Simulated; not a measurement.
A made-up structure of C₂H₂OTe, singlet:

```xyz
6
angstrom
C 1.6877 0.1308 -0.1139
C 0.6305 -0.2886 0.2731
O -0.4784 -0.7467 0.7364
Te -2.1262 -0.5972 -0.4117
H 2.6295 0.4935 -0.4451
H 2.0600 1.0600 0.2350
```

It is relaxed with PBE-D4/def2-SVP and then PBE0-D4/def2-TZVP. Atoms count as bonded within 1.22 times the sum of their covalent radii (H–H: 0.88 Å). The end point is not checked to be a true minimum.

Q: Does its bonding change? (Judge from chemistry; the calculation decides.)

A: Computed: No: no bond forms or breaks.

Where it ends: The first stage lowers the energy by 3.05 eV in 10 steps. It ends as C₂H₂OTe ([CH2][C][O][Te]):
C1  (1.788, 0.405, 0.027)
C2  (0.689, -0.213, 0.311)
O3  (-0.295, -0.790, 0.596)
Te4  (-2.255, -0.680, -0.464)
H5  (2.498, -0.051, -0.652)
H6  (1.979, 1.380, 0.455)
(Å)

Labels in which every atom is bracketed show which atoms are joined, not bond orders.

For scale, one of the runs: PBE0-D4/def2-TZVP relaxation, 155 basis functions, launched by `dft run in.yaml --threads 2 --pin off --events-out ev --progress --plain --max-ram 4352MiB`. The run took about 29 s on 2 CPU threads of an Intel Xeon Platinum 8259CL (shared host).
